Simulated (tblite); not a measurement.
Parent: `[H]/[N:1]=[CH:2]\[CH2:3][C:4]#[C:5][SiH3:6]` with N1–C2–C3–C4 1°, C4H7NSi.

The geometries are computed with GFN2-xTB (gas phase). One conformer each, not checked by frequencies here.

```
coordinate of the parent    value
                   N1=C2  1.249 Å
                   C2–C3  1.513 Å
                   C3–C4  1.448 Å
                   C4≡C5  1.206 Å
                  C5–Si6  1.846 Å
                N1–C2–C3   128.9°
                C2–C3–C4   112.8°
                C3–C4–C5   176.6°
               C4–C5–Si6   177.7°
```

**Question.** How does the shared frame change in `[H]/[N:1]=[C:2](\[CH2:3][C:4]#[C:5][SiH3:6])[C:7]([NH2:8])=[O:9]` with N1–C2–C3–C4 0°, N1–C2–C7–N8 1°, C2–C7–N8–H 180° and 0°, C5H8N2OSi? Atoms pair as N1 = N1, C2 = C2, C3 = C3, C4 = C4, C5 = C5, Si6 = Si6 (parent first).

**Answer.** 
| parent | relative | value in the relative | change |
| --- | --- | --- | --- |
| N1=C2 | N1=C2 | 1.259 Å | +0.010 |
| C2–C3 | C2–C3 | 1.507 Å | -0.006 |
| C3–C4 | C3–C4 | 1.445 Å | -0.003 |
| C4≡C5 | C4≡C5 | 1.206 Å | 0.000 |
| C5–Si6 | C5–Si6 | 1.845 Å | -0.001 |
| N1–C2–C3 | N1–C2–C3 | 128.2° | -0.7 |
| C2–C3–C4 | C2–C3–C4 | 112.3° | -0.5 |
| C3–C4–C5 | C3–C4–C5 | 175.4° | -1.2 |
| C4–C5–Si6 | C4–C5–Si6 | 178.2° | +0.5 |

Of the parent's bonds, N1–C2 changes most (+0.010 Å). Bonds of the relative outside the shared frame: C2–C7 1.515, C7–N8 1.342, C7=O9 1.213 Å.

**Question.** How does the shared frame change in `[H]/[N:1]=[C:2](\[CH2:3][NH2:4])[CH2:5][C:6]#[C:7][SiH3:8]` with N1–C2–C3–N4 14°, C2–C3–N4–H -173° and 68°, N1–C2–C5–C6 -118°, C5H10N2Si? Atoms pair as N1 = N1, C2 = C2, C3 = C5, C4 = C6, C5 = C7, Si6 = Si8 (parent first).

**Answer.** 
```tsv
parent	relative	value in the relative	change
N1=C2	N1=C2	1.254 Å	+0.005
C2–C3	C2–C5	1.509 Å	-0.004
C3–C4	C5–C6	1.450 Å	+0.002
C4≡C5	C6≡C7	1.205 Å	-0.001
C5–Si6	C7–Si8	1.844 Å	-0.002
N1–C2–C3	N1–C2–C5	118.7°	-10.2
C2–C3–C4	C2–C5–C6	110.7°	-2.1
C3–C4–C5	C5–C6–C7	178.4°	+1.8
C4–C5–Si6	C6–C7–Si8	179.5°	+1.8
```

Of the parent's bonds, N1–C2 and C2–C3 change most and about equally (-0.004 to +0.005 Å). Bonds of the relative outside the shared frame: C2–C3 1.515, C3–N4 1.454 Å.

**Question.** How does the shared frame change in `[H]/[N:1]=[C:2](\[CH2:3][C:4]#[C:5][SiH3:6])[C:7]([Cl:8])([Cl:9])[Cl:10]` with N1–C2–C3–C4 1°, C5H6Cl3NSi? Atoms pair as N1 = N1, C2 = C2, C3 = C3, C4 = C4, C5 = C5, Si6 = Si6 (parent first).

**Answer.** 
| parent | relative | value in the relative | change |
| --- | --- | --- | --- |
| N1=C2 | N1=C2 | 1.252 Å | +0.003 |
| C2–C3 | C2–C3 | 1.513 Å | 0.000 |
| C3–C4 | C3–C4 | 1.449 Å | +0.001 |
| C4≡C5 | C4≡C5 | 1.205 Å | -0.001 |
| C5–Si6 | C5–Si6 | 1.850 Å | +0.004 |
| N1–C2–C3 | N1–C2–C3 | 127.9° | -1.0 |
| C2–C3–C4 | C2–C3–C4 | 111.0° | -1.8 |
| C3–C4–C5 | C3–C4–C5 | 176.2° | -0.4 |
| C4–C5–Si6 | C4–C5–Si6 | 179.5° | +1.8 |

Of the parent's bonds, N1–C2 and C5–Si6 change most and about equally (+0.003 to +0.004 Å). Bonds of the relative outside the shared frame: C2–C7 1.513, C7–Cl8 1.783, C7–Cl9 1.765, C7–Cl10 1.783 Å.

**Question.** How does the shared frame change in `[H]/[N:5]=[C:4](\[CH2:3][C:2]#[N:1])[CH2:6][C:7]#[C:8][SiH3:9]` with C2–C3–C4–N5 -112°, C3–C4–C6–C7 61°, C6H8N2Si? Atoms pair as N1 = N5, C2 = C4, C3 = C6, C4 = C7, C5 = C8, Si6 = Si9 (parent first).

**Answer.** 
| parent | relative | value in the relative | change |
| --- | --- | --- | --- |
| N1=C2 | N5=C4 | 1.250 Å | +0.001 |
| C2–C3 | C4–C6 | 1.505 Å | -0.008 |
| C3–C4 | C6–C7 | 1.452 Å | +0.004 |
| C4≡C5 | C7≡C8 | 1.205 Å | -0.001 |
| C5–Si6 | C8–Si9 | 1.847 Å | +0.001 |
| N1–C2–C3 | N5–C4–C6 | 119.0° | -9.9 |
| C2–C3–C4 | C4–C6–C7 | 110.2° | -2.6 |
| C3–C4–C5 | C6–C7–C8 | 177.5° | +0.9 |
| C4–C5–Si6 | C7–C8–Si9 | 178.7° | +1.0 |

Of the parent's bonds, C2–C3 changes most (-0.008 Å). Bonds of the relative outside the shared frame: N1≡C2 1.143, C2–C3 1.439, C3–C4 1.525 Å.

**Question.** How does the shared frame change in `[H]/[N:5]=[C:4](/[CH2:3][CH2:2][CH3:1])[CH2:6][C:7]#[C:8][SiH3:9]` with C1–C2–C3–C4 65°, C2–C3–C4–N5 -116°, C3–C4–C6–C7 -97°, C7H13NSi? Atoms pair as N1 = N5, C2 = C4, C3 = C6, C4 = C7, C5 = C8, Si6 = Si9 (parent first).

**Answer.** 
```json
{"parent": "N1=C2", "relative": "N5=C4", "value in the relative": "1.255 Å", "change": "+0.006"}
{"parent": "C2–C3", "relative": "C4–C6", "value in the relative": "1.524 Å", "change": "+0.011"}
{"parent": "C3–C4", "relative": "C6–C7", "value in the relative": "1.450 Å", "change": "+0.002"}
{"parent": "C4≡C5", "relative": "C7≡C8", "value in the relative": "1.206 Å", "change": "0.000"}
{"parent": "C5–Si6", "relative": "C8–Si9", "value in the relative": "1.843 Å", "change": "-0.003"}
{"parent": "N1–C2–C3", "relative": "N5–C4–C6", "value in the relative": "125.0°", "change": "-3.9"}
{"parent": "C2–C3–C4", "relative": "C4–C6–C7", "value in the relative": "108.8°", "change": "-4.0"}
{"parent": "C3–C4–C5", "relative": "C6–C7–C8", "value in the relative": "177.4°", "change": "+0.8"}
{"parent": "C4–C5–Si6", "relative": "C7–C8–Si9", "value in the relative": "179.9°", "change": "+2.2"}
```

Of the parent's bonds, C2–C3 changes most (+0.011 Å). Bonds of the relative outside the shared frame: C1–C2 1.523, C2–C3 1.533, C3–C4 1.499 Å.

Time and hardware: 6 timed runs behind this (GFN2-xTB geometry optimisation; inputs of 13 to 22 atoms) needed 0.37 to 1.3 s of wall time each (median 0.47 s), on one thread of Arm Neoverse V1 or Arm Neoverse V2. The hosts were shared with other jobs.
